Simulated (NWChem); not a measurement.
```csv
,SMILES,formula,geometry optimised at
A,[SH][Ga]([OH])[OH],GaH3SO2,PBE0/def2-SVP
B,[F][Nb]([F])([OH])([F])[F],NbHOF4,PBE-D3(BJ)/def2-SVP
C,[F][Zr]([F])([F])[SH],ZrHSF3,PBE0/def2-SVP
D,C1O[SiH2][SiH2]1,CH6OSi2,B3LYP/6-31G* (spherical d)
```

**Question.** Rank by dipole moment, lowest first, as NWChem gives it at PBE/def2-TZVPP; def2 core potentials past Kr. Flexible species stand in one conformer each, which need not be the lowest.

**Answer.** C (0.51 D), D (1.15 D), A (2.28 D), B (3.35 D)
